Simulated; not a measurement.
The numbers below are computed, except where a source is named.
These are the eigenvalues of the occupied orbitals of an atom or ion with whole-number occupations (eV). Level of theory: Dirac Kohn-Sham, LB94 model potential, spin-unpolarised, spherical densities, finite nucleus; Fermi nuclear charge, rms radius of each element as measured or else 0.836 A^(1/3) + 0.57 fm (a radial shooting solver on a logarithmic mesh with Libxc functionals).

1s1/2: -154406.2
2s1/2: -30753.35
2p1/2: -29875.71
2p3/2: -22997.28
3s1/2: -8557.664
3p1/2: -8137.329
3p3/2: -6506.272
3d3/2: -5838.445
3d5/2: -5532.660
4s1/2: -2815.140
4p1/2: -2616.073
4p3/2: -2165.787
4d3/2: -1849.532
4d5/2: -1770.572
4f5/2: -1356.532
4f7/2: -1333.837
5s1/2: -1154.388
5p1/2: -1068.050
5p3/2: -935.1411
5d3/2: -803.6165
5d5/2: -781.8039

Which element is it, and in what charge state? The configuration may be excited. Open shells, if any, fill j = l - 1/2 first.

Answer. Z = 103, lawrencium, charge +26: Lr26+ in [Xe] 4f14 5d9. The list shows which subshells hold electrons but not how many an open one holds; the 1s level, -5674.3 hartree, gives Z - s = 106.5 by -(Z - s)^2/2, which with screening and relativity narrows Z to a few neighbours, and the depths of the outer levels then fix element, charge and occupations together.

Run time: the run behind this took 0.21 s of wall time on one thread (processor not recorded).
